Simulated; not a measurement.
Species: Ta I. Configuration: [Xe] 4f14 5d4.5 6s0.5 (fractional occupations, a model configuration).

All-electron calculation, scalar-relativistic Kohn-Sham, PBE, spin-unpolarised, spherical densities, point nucleus. Program: a radial shooting solver on a logarithmic mesh with Libxc functionals.

Energy parts (hartree):
| part | energy |
|---|---|
| total | -15604.4382 |
| kinetic | 17147.9185 |
| electron-nucleus | -38547.5957 |
| Hartree | 6110.4326 |
| exchange-correlation | -315.1935 |

Orbitals (lengths in bohr, moments of r in powers of bohr):
orbital  occ.  eigenvalue (hartree)       <r^4>
1s          2             -2475.798   6.200e-07
2s          2             -425.2905  0.00009378
2p          6             -372.6514  0.00007326
3s          2             -97.36098    0.003462
3p          6             -81.70716    0.003713
3d         10             -63.45402    0.002875
4s          2             -19.78177     0.08195
4p          6             -14.64758      0.1093
4d         10              -8.07854      0.1631
5s          2              -2.59601       2.783
5p          6              -1.36769       5.857
4f         14              -0.82082      0.7067
6s        0.5              -0.17581       306.5
5d        4.5              -0.08398       158.6

The highest occupied level is 5d at -2.285 eV. The density falls to 0.001 e/bohr^3 at r = 4.81 bohr.

The run behind this took 0.25 s of wall time on one thread (processor not recorded).
